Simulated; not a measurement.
Values are calculated unless marked as measured or tabulated.
Species: the americium ion Am30+. Configuration: [Kr] 4d10 4f14 5s2 5p3 (the NIST ground configuration).

Code: a radial shooting solver on a logarithmic mesh with Libxc functionals. Model: scalar-relativistic Kohn-Sham, PBE, spin-polarised, spherical densities, finite nucleus; open shells are filled with parallel spins first (spin-orbit coupling, left out, can overturn this in heavy ions); Fermi nuclear charge, rms radius 5.9048 fm.

Energy parts (eV):
total: -815667.67
kinetic: 973100.11
electron-nucleus: -2019711.07
Hartree: 243632.26
exchange-correlation: -12688.97

Orbitals (lengths in bohr, moments of r in powers of bohr; r(max) is where P^2 peaks):
[
 {"orbital": "1s up", "occ.": "1", "eigenvalue (eV)": "-126275.5", "<r^2>": "0.0002390", "<r^4>": "1.650e-07", "r(max)": "0.007663"},
 {"orbital": "1s down", "occ.": "1", "eigenvalue (eV)": "-126274.5", "<r^2>": "0.0002390", "<r^4>": "1.650e-07", "r(max)": "0.007663"},
 {"orbital": "2s up", "occ.": "1", "eigenvalue (eV)": "-24608.16", "<r^2>": "0.003552", "<r^4>": "0.00002220", "r(max)": "0.04595"},
 {"orbital": "2s down", "occ.": "1", "eigenvalue (eV)": "-24607.58", "<r^2>": "0.003552", "<r^4>": "0.00002220", "r(max)": "0.04595"},
 {"orbital": "2p up", "occ.": "3", "eigenvalue (eV)": "-20378.27", "<r^2>": "0.003229", "<r^4>": "0.00002085", "r(max)": "0.03961"},
 {"orbital": "2p down", "occ.": "3", "eigenvalue (eV)": "-20377.39", "<r^2>": "0.003229", "<r^4>": "0.00002085", "r(max)": "0.03961"},
 {"orbital": "3s up", "occ.": "1", "eigenvalue (eV)": "-6904.141", "<r^2>": "0.02271", "<r^4>": "0.0007778", "r(max)": "0.1302"},
 {"orbital": "3s down", "occ.": "1", "eigenvalue (eV)": "-6903.450", "<r^2>": "0.02271", "<r^4>": "0.0007778", "r(max)": "0.1302"},
 {"orbital": "3p up", "occ.": "3", "eigenvalue (eV)": "-5737.312", "<r^2>": "0.02463", "<r^4>": "0.0009480", "r(max)": "0.1337"},
 {"orbital": "3p down", "occ.": "3", "eigenvalue (eV)": "-5736.553", "<r^2>": "0.02462", "<r^4>": "0.0009479", "r(max)": "0.1337"},
 {"orbital": "3d up", "occ.": "5", "eigenvalue (eV)": "-4774.256", "<r^2>": "0.02053", "<r^4>": "0.0007326", "r(max)": "0.1094"},
 {"orbital": "3d down", "occ.": "5", "eigenvalue (eV)": "-4773.517", "<r^2>": "0.02053", "<r^4>": "0.0007325", "r(max)": "0.1094"},
 {"orbital": "4s up", "occ.": "1", "eigenvalue (eV)": "-2393.105", "<r^2>": "0.1029", "<r^4>": "0.01505", "r(max)": "0.2885"},
 {"orbital": "4s down", "occ.": "1", "eigenvalue (eV)": "-2391.866", "<r^2>": "0.1028", "<r^4>": "0.01502", "r(max)": "0.2886"},
 {"orbital": "4p up", "occ.": "3", "eigenvalue (eV)": "-2008.617", "<r^2>": "0.1202", "<r^4>": "0.02086", "r(max)": "0.3093"},
 {"orbital": "4p down", "occ.": "3", "eigenvalue (eV)": "-2007.258", "<r^2>": "0.1200", "<r^4>": "0.02077", "r(max)": "0.3094"},
 {"orbital": "4d up", "occ.": "5", "eigenvalue (eV)": "-1639.758", "<r^2>": "0.1288", "<r^4>": "0.02509", "r(max)": "0.3111"},
 {"orbital": "4d down", "occ.": "5", "eigenvalue (eV)": "-1638.201", "<r^2>": "0.1284", "<r^4>": "0.02491", "r(max)": "0.3111"},
 {"orbital": "4f up", "occ.": "7", "eigenvalue (eV)": "-1257.745", "<r^2>": "0.1213", "<r^4>": "0.02488", "r(max)": "0.2667"},
 {"orbital": "4f down", "occ.": "7", "eigenvalue (eV)": "-1256.121", "<r^2>": "0.1206", "<r^4>": "0.02457", "r(max)": "0.2666"},
 {"orbital": "5s up", "occ.": "1", "eigenvalue (eV)": "-1110.499", "<r^2>": "0.3801", "<r^4>": "0.1955", "r(max)": "0.5755"},
 {"orbital": "5s down", "occ.": "1", "eigenvalue (eV)": "-1102.999", "<r^2>": "0.3792", "<r^4>": "0.1950", "r(max)": "0.5739"},
 {"orbital": "5p up", "occ.": "3", "eigenvalue (eV)": "-971.6480", "<r^2>": "0.4501", "<r^4>": "0.2752", "r(max)": "0.6273"},
 {"orbital": "5p down", "occ.": "0", "eigenvalue (eV)": "-963.7406", "<r^2>": "0.4503", "<r^4>": "0.2760", "r(max)": "0.6262"},
 {"orbital": "5d up", "occ.": "0", "eigenvalue (eV)": "-826.7384", "<r^2>": "0.5235", "<r^4>": "0.3781", "r(max)": "0.6732"},
 {"orbital": "5d down", "occ.": "0", "eigenvalue (eV)": "-819.0483", "<r^2>": "0.5253", "<r^4>": "0.3811", "r(max)": "0.6730"},
 {"orbital": "6s up", "occ.": "0", "eigenvalue (eV)": "-647.3592", "<r^2>": "1.049", "<r^4>": "1.451", "r(max)": "1.004"},
 {"orbital": "6s down", "occ.": "0", "eigenvalue (eV)": "-642.8732", "<r^2>": "1.052", "<r^4>": "1.460", "r(max)": "1.004"}
]

The highest occupied level is 5p up at -971.65 eV. The electron density at the nucleus is 8.755e+06 e/bohr^3 (large components only). Summed over all electrons, <r^2> = 6.441 bohr^2, which gives a Langevin (diamagnetic) susceptibility term of -5.1 x 10^-6 cm^3/mol. Spin moment in Bohr magnetons: 3. The spin density at the nucleus is -103.35 e/bohr^3 (1s -46.63, 2s 15.35, 3s 18.16, 4s 3.52, 5s -93.74).

Time and hardware: the calculation behind this took 0.28 s (wall time) on one thread (processor not recorded).
